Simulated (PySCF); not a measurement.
The bridging unit E of a benzo-fused heterole is swapped. Isolated molecules, 0 K electronic values unless said otherwise. Strings in code marks are SMILES.

Calculation: PySCF with PBE0-D3(BJ)/def2-TZVP // PBE0-D3(BJ)/def2-SVP. All candidates: neutral, multiplicity 1. Delta-SCF ions had no search for a lower state. 

```json
{
 "dipole_moment": "0.45 D",
 "LUMO": "-1.33 eV",
 "vertical ionisation energy (Delta-SCF)": "8.19 eV"
}
```

### Question
Identify which member has these values.
(A) `C1=Cc2ccccc2C1`
(B) `[CH]1=Cc2cccc[c]2[GeH2]1`
(C) `[CH]1=Cc2cccc[c]2[GaH]1`
(D) `c1ccc2[se]ccc2c1`

### Answer
B, `[CH]1=Cc2cccc[c]2[GeH2]1`. The others give `c1ccc2[se]ccc2c1`: 0.54 D, -0.91 eV, 7.92 eV; `C1=Cc2ccccc2C1`: 0.74 D, -0.71 eV, 7.99 eV; `[CH]1=Cc2cccc[c]2[GaH]1`: 0.29 D, -2.14 eV, 8.08 eV
